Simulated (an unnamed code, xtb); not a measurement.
One start relaxed at several levels (xtb for GFN2-xTB, else the unnamed code in def2-TZVP with def2 ECPs; the unnamed code runs restricted): WHF5, start shape: pentagonal pyramidal, F at the apex.

```xyz
7

W      0.0015    -0.0616    -0.0837
F      0.6603     1.3347     1.3860
F     -0.2016     1.2970    -1.7137
F     -2.0309     0.5698    -0.2030
F     -1.1782    -1.2986     1.1899
F      1.1782    -1.7261     0.5400
H      1.5705    -0.1149    -1.1156
```
Charge 0, spin multiplicity 1.

Bonds are judged by distance (1.2 times the sum of covalent radii, 1.32 for bridging hydrogen, 1.5 where pieces are held stiffly; atoms across a flat four-ring of two O, N, S or halogen bridges, and doubly bridged s-block atoms, are not joined).

| level | first stationary point | lowering from it (kcal/mol) | final structure | point group | F–W bonds (Å) | W–H bonds (Å) | lowest mode (cm⁻¹) | rough cost (core-s, shared machine) |
|---|---|---|---|---|---|---|---|---|
| GFN2-xTB | minimum | 0.0 | same bonds, octahedral, trans F/F, F/F, F/H | C4v | 1.802 to 1.885 | 1.736 | 107 | - |
| PBE | minimum | 0.0 | same bonds, six-coordinate with largest angles of 166° and 166°, trans F/F, F/F, F/H | Cs | 1.854 to 1.884 | 1.722 | 34 | 200 |
| B3LYP (VWN5) | minimum | 0.0 | ___ | Cs | ___ | ___ | 39 | 400 |

Estimate the withheld B3LYP (VWN5) entries.


- B3LYP (VWN5), final structure: same bonds, six-coordinate with largest angles of 167° and 167°, trans F/F, F/F, F/H
- B3LYP (VWN5), F–W bonds (Å): 1.844 to 1.874
- B3LYP (VWN5), W–H bonds (Å): 1.712

Spin–orbit coupling is left out, which matters for heavy atoms.
PBE: Another start of this set ends 0.22 kcal/mol lower at this level (distorted trigonal prismatic; that end against this one: sorted bond angles differing by up to 35°; Cs).
